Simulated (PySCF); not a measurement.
# Partial charges of (OMe)2Al-O-SiH3

(OMe)2Al-O-SiH3, C2H9AlO3Si.
Z-matrix (Å and degrees, PBE0-D3(BJ)/def2-SVP geometry), rows numbered from 1:
```
Al
O   1  1.6860
C   2  1.3883  1  137.60
O   1  1.6816  2  119.56  3   179.51
C   4  1.3888  1  138.05  2    -2.97
O   1  1.6875  2  120.80  3    -0.69
Si  6  1.6443  1  165.41  2   179.86
H   3  1.1049  2  110.73  1  -118.68
H   3  1.1061  2  113.00  1     1.96
H   3  1.1047  2  110.65  1   122.59
H   5  1.1055  4  112.95  1     3.33
H   5  1.1047  4  110.63  1  -117.41
H   5  1.1044  4  110.52  1   124.00
H   7  1.4950  6  110.09  1  -111.74
H   7  1.4951  6  111.10  1     8.58
H   7  1.4948  6  109.92  1   128.74
```

Density: PBE0/pcSseg-1 (pcSseg-2 on Al) (PySCF); schemes: Mulliken, IAO, Hirshfeld and ESP-fitted. Isolated species at its PBE0-D3(BJ)/def2-SVP geometry (one conformer only).

Q: Atoms with like bonding are taken together and averaged. Which atoms carry the lowest charge in the Mulliken, IAO, Hirshfeld and ESP-fitted schemes?

A: All schemes agree: Mulliken O6 (-0.757); IAO O6 (-0.905); Hirshfeld O6 (-0.382); ESP-fitted O6 (-0.674).

Q: For which atoms does the sign change between the 4 schemes (beyond +0.03 e in one, beyond −0.03 e in another)?

A: For none.

Q: Give the atomic charges in each scheme.

A: In e; atoms taken as equivalent share a row and are averaged (×n: the atom named and its like, n in all):

```json
{"atom": "Al1", "environment": "aluminium bonded to 3 O", "Mulliken": "+1.163", "IAO": "+1.405", "Hirshfeld": "+0.715", "ESP-fitted": "+1.373"}
{"atom": "O2/O4", "environment": "oxygen bonded to Al and C", "Mulliken": "-0.667", "IAO": "-0.672", "Hirshfeld": "-0.308", "ESP-fitted": "-0.607"}
{"atom": "C3/C5", "environment": "carbon bonded to O and 3 H", "Mulliken": "-0.003", "IAO": "-0.174", "Hirshfeld": "-0.037", "ESP-fitted": "-0.055"}
{"atom": "O6", "environment": "oxygen bonded to Al and Si", "Mulliken": "-0.757", "IAO": "-0.905", "Hirshfeld": "-0.382", "ESP-fitted": "-0.674"}
{"atom": "Si7", "environment": "silicon bonded to O and 3 H", "Mulliken": "+0.727", "IAO": "+0.868", "Hirshfeld": "+0.380", "ESP-fitted": "+0.569"}
{"atom": "H8 (×6)", "environment": "hydrogen on C3", "Mulliken": "+0.099", "IAO": "+0.127", "Hirshfeld": "+0.038", "ESP-fitted": "+0.070"}
{"atom": "H14/H15/H16", "environment": "hydrogen on Si7", "Mulliken": "-0.129", "IAO": "-0.147", "Hirshfeld": "-0.084", "ESP-fitted": "-0.122"}
```

Mean size of the charges over all atoms: IAO 0.380 e, Mulliken 0.310 e, ESP-fitted 0.297 e, Hirshfeld 0.166 e. Each set sums to the total charge, 0, to within 0.001 e. The Hirshfeld scheme weights the molecular density at each point by an atom's share of the summed free-atom densities. The IAO scheme projects the occupied orbitals on a minimal set of polarised atomic orbitals and counts the electrons in each atom's part of it.

Some averages cover members that differ in this geometry: C3/C5, ESP-fitted -0.125 to +0.014; O2/O4, ESP-fitted -0.648 to -0.566; H8 (×6), ESP-fitted +0.022 to +0.096 e.

Q: Sum the charges by element, for elements with more than one atom.

A: 
```tsv
element	atoms	Mulliken	IAO	Hirshfeld	ESP-fitted
O	3	-2.091	-2.248	-0.998	-1.888
C	2	-0.005	-0.347	-0.074	-0.111
H	9	+0.205	+0.322	-0.023	+0.056
```

Q: How many electrons does the ESP-fitted scheme count on C3?

A: Its own charge is -0.125 e, so Z − q = 6.125.

Q: How closely do the schemes follow one another over all atoms?

A: Correlation coefficient and root-mean-square difference: Hirshfeld with ESP-fitted 0.99, 0.218 e; IAO with Hirshfeld 0.99, 0.290 e; Mulliken with Hirshfeld 0.99, 0.216 e; Mulliken with IAO 0.99, 0.101 e; Mulliken with ESP-fitted 0.98, 0.083 e; IAO with ESP-fitted 0.98, 0.116 e.

These values come from a run that also computed NMR shieldings. Hardware: AMD EPYC 7R43, one thread, shared host with 256 logical CPUs at a one-minute load of 81. Cost: 32 s of wall time (with the writing of density and orbital grids), 1.0 GiB resident at most.
